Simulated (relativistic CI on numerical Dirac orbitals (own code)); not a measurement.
**Level scheme of Ra39+**

Calculated at this level of theory: Dirac-Coulomb-Breit CI, separate exchange-only KLI orbitals for each configuration, a model potential for QED, unscaled Slater integrals (own radial code, finite nucleus).

Configurations in the expansion (outside the closed core [Ar] 3d10): 4s²4p⁶4d¹⁰4f³, 4s²4p⁶4d⁹4f⁴, 4s²4p⁶4d¹⁰4f²5s, 4s²4p⁵4d¹⁰4f⁴, 4s²4p⁶4d¹⁰4f²5p, 4s²4p⁶4d¹⁰4f5s², 4s4p⁶4d¹⁰4f⁴, 4s²4p⁶4d¹⁰4f5s5p, 4s²4p⁴4d¹⁰4f⁵, 4s²4p⁶4d¹⁰4f²5d, 4s²4p⁶4d⁹4f³5s, 4s²4p⁶4d¹⁰4f5p², 4s²4p⁶4d¹⁰4f5s5d, 4s²4p⁶4d⁹4f²5s², 4s²4p⁶4d¹⁰4f²5f, 4s²4p⁶4d⁹4f³5p, 4s²4p⁶4d¹⁰4f5p5d, 4s²4p⁶4d¹⁰4f²5g, 4p⁶4d¹⁰4f⁵, 4s²4p⁶4d¹⁰4f²6s, 4s²4p⁶4d¹⁰4f5d², 4s²4p⁶4d¹⁰4f²6p, 4s²4p⁵4d¹⁰4f²5s², 4s²4p⁵4d¹⁰4f³5s, 4s²4p⁶4d¹⁰4f²6d, 4s²4p⁶4d¹⁰4f²6g, 4s²4p⁶4d¹⁰4f²7s, 4s4p⁶4d¹⁰4f²5s², 4p⁶4d¹⁰4f⁴5s. Levels of other configurations are missing.

```tsv
No.	Configuration	Term	J	E (cm⁻¹)	%	Landé g
41	4s²4p⁶4d¹⁰4f³	²F°	7/2	442988	73	1.107
42	4d⁹4f⁴(3H)	⁴H	9/2	2202662	21	0.940
43	4d⁹4f⁴(5I)	⁶H	7/2	2211225	25	0.791
44	4d⁹4f⁴(5I)	⁶H	5/2	2230360	35	0.646
45	4d⁹4f⁴(5I)	⁶K	11/2	2232298	19	0.954
46	4d⁹4f⁴(5I)	⁶G	3/2	2239430	62	0.258
47	4d⁹4f⁴(3F)	⁴P	1/2	2253522	34	1.689
48	4d⁹4f⁴(3F)	⁴D	3/2	2259546	21	1.235
49	4d⁹4f⁴(5I)	⁶K	13/2	2264311	20	0.976
50	4d⁹4f⁴(5I)	⁶H	11/2	2265495	28	1.079
51	4d⁹4f⁴(3F)	⁴D	5/2	2269281	19	1.260
52	4s²4p⁶4d⁹4f⁴	⁴F	9/2	2276263	18	1.145
53	4d⁹4f⁴(5I)	⁶H	9/2	2283404	29	0.945
54	4d⁹4f⁴(5I)	⁶I	13/2	2283928	30	1.065
55	4d⁹4f⁴(5F)	⁶P	3/2	2290771	36	1.879
56	4d⁹4f⁴(5G)	⁶F	7/2	2290775	26	1.260
57	4d⁹4f⁴(5G)	⁶F	5/2	2293874	36	1.321
58	4d⁹4f⁴(3F)	⁴H	9/2	2297562	16	1.084
59	4d⁹4f⁴(5I)	⁶K	15/2	2298247	28	1.107
60	4d⁹4f⁴(5I)	⁶G	7/2	2301681	26	0.886
61	4d⁹4f⁴(5I)	⁶G	5/2	2305028	35	0.758
62	4d⁹4f⁴(5G)	⁶H	13/2	2308435	26	1.111
63	4d⁹4f⁴(1D)	²F	7/2	2315076	17	1.124
64	4d⁹4f⁴(5I)	⁴K	11/2	2315219	36	0.940
65	4d⁹4f⁴(3K)	⁴L	17/2	2317866	22	1.110
66	4d⁹4f⁴(3K)	⁴H	7/2	2318058	38	0.892
67	4d⁹4f⁴(5G)	⁶H	15/2	2324738	21	1.141
68	4d⁹4f⁴(3G)	⁴D	5/2	2325565	27	1.269
69	4d⁹4f⁴(5G)	⁶F	1/2	2325567	34	0.710
70	4d⁹4f⁴(5D)	⁶D	7/2	2326436	30	1.384
71	4d⁹4f⁴(3G)	⁴G	11/2	2326533	23	1.184
72	4d⁹4f⁴(3K)	⁴M	19/2	2328263	27	1.081
73	4d⁹4f⁴(5I)	⁴L	15/2	2330431	24	1.079
74	4s²4p⁶4d⁹4f⁴	⁴H	11/2	2331990	20	1.066
75	4d⁹4f⁴(1L)	²K	13/2	2332146	28	0.958
76	4d⁹4f⁴(3L)	⁴I	9/2	2332731	30	0.991
77	4d⁹4f⁴(3K)	⁴M	21/2	2334040	27	1.065
78	4d⁹4f⁴(3F)	⁴P	3/2	2335741	18	1.191
79	4d⁹4f⁴(3K)	⁴H	7/2	2337294	15	1.053
80	4d⁹4f⁴(3G)	⁴D	3/2	2341604	25	0.971
81	4d⁹4f⁴(5S)	⁶D	9/2	2341765	38	1.352
82	4d⁹4f⁴(3G)	⁴G	5/2	2343782	20	0.986
83	4d⁹4f⁴(5F)	⁶G	9/2	2347366	16	1.061
84	4d⁹4f⁴(5F)	⁶H	13/2	2348195	20	1.099
85	4d⁹4f⁴(3K)	⁴H	11/2	2349774	18	1.035
```

Energies count from the lowest computed level; ° marks odd parity. Percentages are summed over parent terms; the parents shown are those of the largest component, closed shells are left out there.

The mean weight of the leading LS term, summed over parents, in these 45 levels is 27 %, and that of the leading jj configuration (from the same eigenvectors) 75 %, so jj coupling describes them better and the LS labels are nominal.

At this charge energies of transitions that change n are usually good to better than 1 %, and those within a shell (Δn = 0) to a few per cent. Terms inside the open d or f shell come out 10 to 20 % too wide with unscaled integrals.

LS names give the leading component of a level, which can be under half, so a name can repeat, a term be missing and a line seem to break the LS rules.

Cost: the calculation behind this needed 23 s of wall time on one thread (processor not recorded).
